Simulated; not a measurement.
An input meant for the cluster ZnO₂⁻ (charge -1, doublet).

```yaml
crystal:
  periodic: [false, false, false]
  atoms:
    - {symbol: Zn, position_ang: [-0.000089, -0.000023, -0.000038]}
    - {symbol: O, position_ang: [-0.017351, 1.371890, -1.069506]}
    - {symbol: O, position_ang: [0.017440, -1.371866, 1.069544]}
basis:
  gaussian: {orbitals: def2-mTZVP}
total_charge: -1
magnetization: {spin_polarized: true, initial_magnetization: 1}
hamiltonian: {xc: {name: HF}}
correlation: {active_space: {window: {electrons: 6, orbitals: 2}}}
accuracy: high
scf: {omitted_lower_state_checks: [starts]}
output: {forces: true}
```

```sh
$ dft run in.yaml --threads 4 --pin off --events-out ev --progress --plain --max-ram 3916MiB
```

Problem. Predict how the program answers.

Solution. The input was rejected before any iteration.
```
Error: invalid value for `correlation.active_space`: it starts from restricted Hartree–Fock orbitals; set hamiltonian.xc: hf without magnetization.spin_polarized
```

Run time: the run behind this (3 atoms in its input) lasted 0.05 s of wall time on 4 threads of Arm Neoverse V2. The host was shared with other jobs. The program was a development build.
